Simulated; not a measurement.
Fractional charge and spin in the 6s shell of neptunium: the spin-up occupation runs from 0 to 1 and the spin-down occupation from 0 to 1; the fullest corner is Np2+, [Xe] 4f14 5d10 5f(up 2.5, down 2.5) 6p6 6s(up 1, down 1). All-electron calculation, scalar-relativistic Kohn-Sham, PBE, spin-polarised, spherical densities, point nucleus. Program: a radial shooting solver on a logarithmic mesh with Libxc functionals. Energy (eV) above the fullest corner. The planes named below are the two flat planes that join the four corners, with an edge along up + down = one added electron.

down \ up        0     0.25      0.5    0.75       1
0          145.955  124.791  104.456  84.941  66.233
0.25       124.791  104.509   85.045  66.387  48.524
0.5        104.456   85.045   66.439  48.626  31.593
0.75        84.941   66.387   48.626  31.643  15.424
1           66.233   48.524   31.593  15.424   0.000

Corners above the fullest one (they belong to Np3+ and the next ion): (up 1, down 0) 66.233 eV, (up 0, down 1) 66.233 eV, (up 0, down 0) 145.96 eV. With half an added electron in each spin the energy lies 0.206 eV from the planes, and with half an added electron in spin up alone -1.638 eV. The planes are only a guide here: the flat-plane condition holds for ground states with one frontier orbital, while this shell lies below other occupied shells, so the corners above the fullest one are inner-hole states and not the ground states of those ions.

Run times: 15 timed runs behind this needed 0.34 to 0.36 s of wall time each (median 0.36 s), on one thread (processor not recorded).
